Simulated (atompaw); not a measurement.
Pseudopotential generation for arsenic: PAW (atompaw), PBE, scalar-relativistic.

Input for atompaw 4.2.0.5:

```
As 33
GGA-PBE scalarrelativistic loggrid 1500 logderivrange -3 5 201
4 4 3 0 0 0
4 0 1.75
4 1 3.25
0 0 0
c
c
c
v
c
c
v
c
1
2.20 2.20 1.50 1.15
y
2
n
y
2.35
n
custom rrkj gramschmidtortho sinc
bessel
2.20
2.20
2.20
2.20
PWSCFOUT
UPFDX 0.0125d0 UPFXMIN -7.d0 UPFZMESH 33.d0
END
```

Command:

```bash
atompaw < As.input > As.log
```

Output (summary file):

```
Completed calculations for As (AE)

 Exchange-correlation type: GGA, Perdew-Burke-Ernzerhof

 Radial integration grid is logarithmic
 r0 =   2.5579037E-04 h =   8.4410822E-03   n =      1500 rmax =   8.0000000E+01

 Scalar relativistic calculation

 AEatom converged in  47 iterations
   nz     =  33.00
   delta  =       5.026352268505E-16

 All Electron Orbital energies:
  n  l      occupancy      energy
  1  0      2.0000000E+00 -8.6140194E+02
  2  0      2.0000000E+00 -1.0930615E+02
  3  0      2.0000000E+00 -1.4019170E+01
  4  0      1.7500000E+00 -1.0819693E+00
  2  1      6.0000000E+00 -9.5847964E+01
  3  1      6.0000000E+00 -9.8569516E+00
  4  1      3.2500000E+00 -3.9402112E-01
  3  2      1.0000000E+01 -3.0184429E+00

 Total energy
   Total                    :    -4521.44166036882052

 ---
 Completed calculations for As (SC)

 Exchange-correlation type: GGA, Perdew-Burke-Ernzerhof

 Radial integration grid is logarithmic
 r0 =   2.5579037E-04 h =   8.4410822E-03   n =      1500 rmax =   8.0000000E+01

 Scalar relativistic calculation

 SCatom converged in   2 iterations
   nz     =  33.00
   delta  =       1.264210989140E-17

 Valence Electron Orbital energies:
  n  l      occupancy      energy
   4  0      1.7500000E+00 -1.0819693E+00
   4  1      3.2500000E+00 -3.9402112E-01

 Total energy
   Total                    :    -4521.44166036923252
   Valence                  :     -175.48443345408361

 PAW parameters:
       lmax =            1
         rc =    2.2132330134256661
        irc =         1075
   rc_shape =    2.2132330134256661
    rc_vloc =    1.5009672494739563
    rc_core =    1.1553290705381800
   Vloc: truncated form - Vps(r)=A.sin(qr)/r for r<rc
   Projector type: RRKJ pseudization + Gram-Schmidt ortho.
   Sinc^2 compensation charge shape zeroed at rc

 Number of basis functions     4
 No.   n  nodes  l      Energy         Cp coeff         Occ
  1    4    3    0   -0.1081969E+01  0.1000000E+01  0.1750000E+01
  2  999    4    0    0.2000000E+01  0.9183859E-01  0.0000000E+00
  3    4    2    1   -0.3940211E+00  0.1000000E+01  0.3250000E+01
  4  999    3    1    0.2350000E+01  0.8826102E-01  0.0000000E+00

 Eigenvalues of overlap operator (in the basis of projectors):
    1        1.25582177E-02
    2        1.32669764E-01
    3        6.90523461E-01
    4        2.16409106E+00

 Orbital leakage outside PAW augmentation regions
   orb  is_core?  %out_of_sphere
   1 0    T           0.00
   2 0    T           0.00
   3 0    T           0.00
   4 0    F          30.18
   2 1    T           0.00
   3 1    T           0.01
   4 1    F          55.76
   3 2    T           0.26

 Summary of PAW energies
   Total valence energy     :   -175.48444629039687
   Smooth energy            :    -11.83038847806694
   One center               :   -163.65405781232994
   Smooth kinetic           :      5.13453124368025
   Vloc energy              :     -2.30483682679549
   Smooth exch-corr         :    -17.39122471393473
   One-center xc            :   -149.79047782675406
```

The run took about 7.6 s on one core of a shared server CPU.
